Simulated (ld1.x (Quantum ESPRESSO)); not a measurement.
# Building the PAW potential for Pu (Z = 94) (revPBE, scalar-relativistic).

ld1.x (Quantum ESPRESSO) 7.5 input, shortened:

```
&input
   title='Pu', zed=94., rel=1, dft='REVPBE', iswitch=3,
   config='[Rn] 5f6 6d0 7s1 7p1'
 /
 &inputp
   pseudotype=3, lpaw=.true., tm=.true., lloc=-2, rcloc=3.00,
   nlcc=.true.,
   which_augfun='GAUSS', rmatch_augfun=1.40
 /
8
6S  1  0   2.00   0.00  2.10  2.60  0.0
7S  2  0   1.00   0.00  2.10  2.60  0.0
6P  2  1   6.00   0.00  2.30  2.85  0.0
7P  3  1   1.00   0.00  2.30  2.85  0.0
6D  3  2   0.00   0.00  3.15  3.40  0.0
6D  3  2   0.00   0.25  3.15  3.40  0.0
5F  4  3   6.00   0.00  1.40  1.75  0.0
5F  4  3   0.00   1.75  1.40  1.75  0.0
 &test
   configts(1)='5f6 6s2 6p6 6d0 7s1 7p1'
 /
```

All-electron outer shells of the reference configuration (revPBE, scalar-relativistic, ld1.x):

```
shell  level (eV)  outermost node (bohr)  outermost maximum (bohr)
   5p     -224.44                   0.39                      0.67
   5d     -107.44                   0.41                      0.76
   6s      -50.55                   0.75                      1.29
   6p      -23.93                   0.85                      1.56
   7s       -4.71                   1.69                      3.43
   5f       -3.45                   0.42                      0.99
   6d       -2.38                   1.03                      2.38
   7p       -1.64                   2.17                      5.05
```

Task: Estimate the cutoffs (Ry, on a coarse ladder) from which the occupation-weighted sum of valence levels, in a spherical-Bessel basis at the reference potential, stays within 10 and 1 mRy of its value at 400 Ry.

Result: 45 Ry and 80 Ry.

Task: What does a ghost test show?

Result: No extra level below or beside the all-electron valence levels (s, p, d, f tested).

Task: Is the overlap operator S = 1 + Σ q|β⟩⟨β| positive definite (Bessel basis up to 400 Ry)?

Result: Yes: its lowest eigenvalue is 0.08 (p channel).

Task: Which valence shell sets the plane-wave cutoff?

Result: 5f: its level needs 60 Ry to come within 1 mRy, against 15 Ry for 7s.

Its largest configuration-test error is +6.4 meV (5f6 6s2 6p6 6d0.5 7s1.5 7p0). Test run stopped at test 5 of 7 (negative rho).

Run time: the calculation behind this took 5.1 s on one thread (processor not recorded).
